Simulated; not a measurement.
Reaction (redistribution): `NB(O)CF` + `C[SiH](F)C#N` → `N#CB(N)O` + `C[SiH](F)CF`

Calculated with an electronic-structure code (gas phase, PBE0-D4/def2-TZVP geometries, no zero-point term in ΔE). CCSD(T)/CBS adds triple-zeta CCSD(T) − MP2 to the extrapolated MP2 energy (def2 sets, frozen cores). Functionals use def2-TZVPP. B3LYP here is the variant with VWN-RPA as its local correlation; programs differ in this. One conformer a species, not always the lowest.

| level | ΔE (eV) |
| --- | --- |
| PBE0-D4 | -0.02 |
| ωB97X-V | 0.01 |
| ωB97M-V | 0.00 |
| PBE | -0.05 |
| B3LYP | -0.01 |
| SCS-MP2/def2-TZVPP | 0.04 |
| CCSD/def2-TZVPP | 0.04 |
| MP2/CBS(def2) | 0.04 |

Problem. What does CCSD(T)/CBS give? (An estimate is asked.)

Solution. The program gave: +0.03 eV. The listed levels differ from it by -0.05, -0.02, -0.03, -0.08, -0.04, 0.01, 0.01, 0.01 eV.

Largest T1 diagnostic among the species: 0.013.

CCSD(T)/CBS has its own doubt, a few kJ/mol and more with outer-core shells, so smaller differences from it don't rank the levels.

Wall-clock times of runs on species here: PBE0-D4/def2-TZVP vibrational analysis (2 runs), 1.7 to 3.3 min each. They ran on 2 threads of Arm Neoverse V1 (where recorded). Some shared hosts; development build.
